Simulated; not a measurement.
Reaction (redistribution): `C#C[SiH](OC)OC` + `[CH3][AlH][SiH2]S` → `C#C[SiH](C)OC` + `C[O][AlH][SiH2]S`

Calculated with an electronic-structure code (gas phase, PBE0-D4/def2-TZVP geometries, no zero-point term in ΔE). CCSD(T)/CBS is the MP2 limit (def2-TZVPP, def2-QZVPP) plus CCSD(T) − MP2 in def2-TZVPP, frozen cores. This one scheme is used for every species. DFT in def2-TZVPP. B3LYP here is the variant with VWN-RPA as its local correlation; programs differ in this. Each species was taken in one conformer, which may not be the lowest.

```tsv
level	ΔE (kJ/mol)	difference from CCSD(T)/CBS
PBE-D4	-42.3	-5.0
r2SCAN-D4	-40.2	-2.9
PBE0-D4	-39.0	-1.7
B3LYP-D4	-40.1	-2.8
ωB97X-V	-38.4	-1.1
ωB97M-V	-37.7	-0.4
B2PLYP	-39.7	-2.4
PBE	-42.0	-4.7
r2SCAN	-40.2	-2.9
PBE0	-38.8	-1.5
B3LYP	-39.5	-2.2
HF/def2-TZVPP	-29.6	7.7
MP2/def2-TZVPP	-39.7	-2.4
SCS-MP2/def2-TZVPP	-38.3	-1.0
CCSD/def2-TZVPP	-36.3	1.0
CCSD(T)/def2-TZVPP	-37.5	-0.2
HF/def2-QZVPP	-29.1	8.2
MP2/def2-QZVPP	-39.4	-2.1
SCS-MP2/def2-QZVPP	-37.9	-0.6
HF/CBS(def2)	-29.1	8.2
MP2/CBS(def2)	-39.4	-2.1
CCSD/CBS(def2)	-36.1	1.2
CCSD(T)/CBS	-37.3	0
```

Largest T1 diagnostic among the species: 0.013.

From PBE to PBE0 (25 % exact exchange), in def2-TZVPP and without D4, ΔE moves by +3.3 kJ/mol. In def2-TZVPP, CCSD(T) changes the Hartree–Fock value by −7.9 kJ/mol (the triples alone add −1.2 kJ/mol) and MP2 changes it by −10.1 kJ/mol.

CCSD(T)/CBS has its own doubt, a few kJ/mol and more with outer-core shells, so smaller differences from it don't rank the levels.

Wall times of runs on species here (11 to 15 atoms): PBE-D4/def2-TZVPP single point (4 runs), 1.8 to 4.5 s each on 2 to 4 threads, plus one NVIDIA H100 GPU for 2 of the runs; CCSD(T)/def2-QZVPP single point, 5.1 min on one NVIDIA H100 GPU, with 3 threads. They ran on various AMD EPYC and Arm Neoverse processors (where recorded). Some hosts and some GPUs were shared, so the times are rough. The program was a development build.
